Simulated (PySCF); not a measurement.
The numbers below are computed, except where a source is named.
## SiGe2H7O2

The system: SiGe2H7O2, a small molecule (built as: Si site whose three back bonds go to GeH3, OGeH3, H; end group O); neutral, doublet. The structure, one conformer, was relaxed in the gas phase by PBE0-D3(BJ)/def2-SVP. No frequency run checks that it is a minimum.

SMILES: [O][SiH]([GeH3])[O][GeH3]

```
atom   x (Å)   y (Å)   z (Å)
 Si1  -0.415  -1.219   0.229
 Ge2  -2.002   0.493  -0.560
  O3   1.153  -0.968  -0.180
 Ge4   2.287   0.349   0.281
  O5  -1.020  -0.607   1.579
  H6  -0.765  -2.594  -0.216
  H7  -1.910   0.527  -2.110
  H8  -1.598   1.865  -0.009
  H9  -3.426   0.106  -0.145
 H10   2.686   0.144   1.749
 H11   1.569   1.692   0.068
 H12   3.478   0.185  -0.670
```

EPR values by unrestricted B3LYP, IGLO-III on O Si, def2-TZVP-core on Ge, pcH-1 on H (-core: s and p functions uncontracted, three tight s functions added).

**Question.** Predict g and the largest hyperfine couplings. Where does the spin sit?

**Answer.** g = 2.0031, 2.0084, 2.0136. The spin sits on O5 (49 %, bonded to 1 Si), Ge2 (26 %, bonded to 1 Si + 3 H) by Mulliken populations.
```
atom  isotope  isotropic (MHz)  dipolar, principal values (MHz)
  O5      17O            -33.7               -157.1, 77.4, 79.6
  H7       1H            164.8                   -3.7, 1.5, 2.3
  H6       1H            102.5                  -2.9, -1.9, 4.8
 Ge2     73Ge            -75.3                -26.4, 12.0, 14.5
 Si1     29Si             16.9                 -19.8, 9.2, 10.6
  H8       1H            -13.6                  -4.3, -0.9, 5.1
```

**Question.** How do the isotropic couplings move with BHandHLYP?

**Answer.** O5 -33.7 to -54.0 MHz, H7 164.8 to 154.9 MHz, H6 102.5 to 91.9 MHz, Ge2 -75.3 to -74.8 MHz.

Hyperfine couplings lack scalar relativity, which matters from Cu on.

Of two timed runs behind this (inputs of 12 atoms), the shorter took 6.4 min of wall time and the longer 7 min, on one thread of Arm Neoverse V2. The hosts were shared, so the times are rough.
